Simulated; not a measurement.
Task: The mean radii <r> (bohr) of the occupied orbitals of an atom or ion are listed with their occupations. All-electron calculation, Dirac Kohn-Sham, exchange-only LDA, spin-unpolarised, spherical densities, point nucleus. Program: a radial shooting solver on a logarithmic mesh with Libxc functionals.

| orbital | occ. | <r> |
|---|---|---|
| 1s1/2 | 2 | 0.01027 |
| 2s1/2 | 2 | 0.04223 |
| 2p1/2 | 2 | 0.03316 |
| 2p3/2 | 4 | 0.04606 |
| 3s1/2 | 2 | 0.1117 |
| 3p1/2 | 2 | 0.1038 |
| 3p3/2 | 4 | 0.1268 |
| 3d3/2 | 4 | 0.1082 |
| 3d5/2 | 6 | 0.1145 |
| 4s1/2 | 2 | 0.2400 |
| 4p1/2 | 2 | 0.2363 |
| 4p3/2 | 4 | 0.2788 |
| 4d3/2 | 4 | 0.2705 |
| 4d5/2 | 6 | 0.2820 |
| 4f5/2 | 6 | 0.2617 |
| 4f7/2 | 8 | 0.2670 |
| 5s1/2 | 2 | 0.4775 |
| 5p1/2 | 2 | 0.4878 |
| 5p3/2 | 4 | 0.5733 |
| 5d3/2 | 4 | 0.6111 |
| 5d5/2 | 6 | 0.6376 |
| 6s1/2 | 2 | 0.9992 |
| 6p1/2 | 2 | 1.081 |
| 5f5/2 | 6 | 0.7693 |
| 5f7/2 | 8 | 0.7891 |
| 6p3/2 | 4 | 1.332 |
| 7s1/2 | 2 | 2.722 |
| 6d3/2 | 4 | 1.914 |
| 6d5/2 | 3 | 2.118 |

Name the element and its charge. Open shells, if any, fill j = l - 1/2 first.

Result: Z = 109, meitnerium, charge 0: Mt in [Rn] 5f14 6d7 7s2. The 1s radius gives Z: for a bare nucleus <r> = (2 gamma + 1)/(2Z) with gamma = sqrt(1 - (Z/c)^2), 0.01015 bohr for Z = 109, and screening makes it slightly larger (0.01027 here). The occupations add up to 109, and the charge is Z minus that.

Run time: the calculation behind this took 0.24 s of wall time on one thread (processor not recorded).
